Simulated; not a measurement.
Species: Ts. Configuration: [Rn] 5f14 6d10 7s2 7p5 (a chosen configuration; the ground configuration is not known).

All-electron calculation, scalar-relativistic Kohn-Sham, LDA (Slater exchange, Perdew-Wang correlation), spin-polarised, spherical densities, finite nucleus; open shells are filled with parallel spins first (spin-orbit coupling, left out, can overturn this in heavy ions); Fermi nuclear charge, rms radius 6.13 fm (estimated from 0.836 A^(1/3) + 0.57 fm). Program: a radial shooting solver on a logarithmic mesh with Libxc functionals.

Energy parts (Ry):
part                        energy
total                 -105726.7773
kinetic                146038.4649
electron-nucleus      -287257.0715
Hartree                 36929.0661
exchange-correlation    -1437.2369

Orbitals (lengths in bohr, moments of r in powers of bohr):
orbital  occ.  eigenvalue (Ry)   <1/r>       <r>      <r^4>
1s up       1        -15957.81   211.5  0.008973  4.642e-08
1s down     1        -15957.81   211.5  0.008973  4.642e-08
2s up       1        -3325.062   49.85   0.03776  5.459e-06
2s down     1        -3325.061   49.85   0.03776  5.459e-06
2p up       3        -2411.935   33.37   0.03921  7.370e-06
2p down     3        -2411.935   33.37   0.03921  7.370e-06
3s up       1        -901.7226   17.49   0.09928  0.0001971
3s down     1        -901.7221   17.49   0.09928  0.0001971
3p up       3        -659.7215   13.09    0.1105  0.0003178
3p down     3        -659.7210   13.09    0.1105  0.0003178
3d up       5        -526.4060   11.66    0.1026  0.0002613
3d down     5        -526.4055   11.66    0.1026  0.0002613
4s up       1        -264.2253   7.608    0.2117   0.003655
4s down     1        -264.2246   7.608    0.2117   0.003655
4p up       3        -186.0859   5.982    0.2417   0.006347
4p down     3        -186.0853   5.982    0.2417   0.006347
4d up       5        -135.5159   5.320    0.2500   0.007755
4d down     5        -135.5152   5.320    0.2500   0.007755
4f up       7        -90.33990   4.944    0.2361   0.006841
4f down     7        -90.33924   4.944    0.2361   0.006841
5s up       1        -72.40217   3.627    0.4140    0.05079
5s down     1        -72.40104   3.627    0.4140    0.05079
5p up       3        -45.99495   2.894    0.4853    0.09763
5p down     3        -45.99378   2.894    0.4853    0.09763
5d up       5        -27.22319   2.478    0.5441     0.1623
5d down     5        -27.22177   2.478    0.5441     0.1623
5f up       7        -10.30846   2.067    0.6253     0.3249
5f down     7        -10.30663   2.067    0.6252     0.3249
6s up       1        -15.18188   1.696    0.8212     0.7773
6s down     1        -15.17907   1.696    0.8212     0.7772
6p up       3         -7.59704   1.300     1.024      1.940
6p down     3         -7.59367   1.300     1.024      1.937
6d up       5         -2.30819  0.9615     1.351      6.676
6d down     5         -2.29908  0.9634     1.348      6.598
7s up       1         -1.83513  0.6925     1.871      22.50
7s down     1         -1.81157  0.6951     1.865      22.27
7p up       3         -0.48250  0.4441     2.838      137.0
7p down     2         -0.45080  0.4423     2.857      143.5

The highest occupied level is 7p down at -6.133 eV. Summed over all electrons, <r^2> = 97.24 bohr^2, which gives a Langevin (diamagnetic) susceptibility term of -77 x 10^-6 cm^3/mol.

Time and hardware: the calculation behind this needed 0.45 s (wall time) on one thread of Arm Neoverse N1. The host was shared with other jobs.
